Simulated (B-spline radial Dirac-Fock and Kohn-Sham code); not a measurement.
## Magnetic form factor of the 3d shell of Mt⁸⁴⁺

System: meitnerium as Mt⁸⁴⁺, 1s2 2s2 2p6 3s2 3p6 3d7 (predicted ground configuration).

Input file task.json (cfg lists n, l and occupation; rrms is the nuclear radius in fm):

```json
{"items": [{
  "Z": 109,
  "q": 84,
  "cfg": [[1, 0, 2], [2, 0, 2], [2, 1, 6], [3, 0, 2], [3, 1, 6], [3, 2, 7]],
  "A": 277,
  "rrms": 6.0196,
  "do": ["scatter"],
  "s": [0.0, 0.05, 0.1, 0.15, 0.2, 0.25, 0.3, 0.35, 0.4, 0.45, 0.5, 0.6, 0.7, 0.8, 0.9, 1.0, 1.1, 1.2, 1.4, 1.6, 1.8, 2.0, 2.5, 3.0, 3.5, 4.0, 5.0, 6.0],
  "pz": [0, 0.1, 0.2, 0.3, 0.4, 0.5, 0.6, 0.8, 1.0, 1.2, 1.4, 1.6, 1.8, 2.0, 2.5, 3.0, 4.0, 5.0, 7.0, 10.0, 15.0, 20.0, 30.0, 40.0, 60.0, 100.0],
  "hv_scatter": [5000, 17479.3, 20000, 30000, 50000, 100000, 200000, 500000]
}]}
```

Command: `python xray_run.py task.json out`

The computed values come from a radial finite-basis atomic code: Dirac-Fock orbitals of the configuration average with a finite nucleus. ⟨j_K⟩ is the integral of the 3d radial density with the spherical Bessel function j_K(4πsr), s = sin θ/λ.

```tsv
s (Å⁻¹)	⟨j0⟩	⟨j2⟩	⟨j4⟩
0	1.0000	0.0000	0.0000
0.05	0.9998	0.0001	0.0000
0.1	0.9990	0.0004	0.0000
0.15	0.9978	0.0009	0.0000
0.2	0.9961	0.0015	0.0000
0.25	0.9940	0.0024	0.0000
0.3	0.9913	0.0035	0.0000
0.35	0.9882	0.0047	0.0000
0.4	0.9846	0.0061	0.0000
0.45	0.9806	0.0077	0.0000
0.5	0.9761	0.0095	0.0000
0.6	0.9657	0.0136	0.0001
0.7	0.9537	0.0183	0.0001
0.8	0.9399	0.0237	0.0002
0.9	0.9246	0.0297	0.0004
1	0.9077	0.0361	0.0006
1.1	0.8895	0.0431	0.0008
1.2	0.8699	0.0505	0.0011
1.4	0.8272	0.0663	0.0020
1.6	0.7805	0.0831	0.0033
```

Radial moments of the shell: ⟨r²⟩ = 0.01314, ⟨r⁴⟩ = 0.0002904, ⟨r⁶⟩ = 9.692e-06 in powers of bohr.
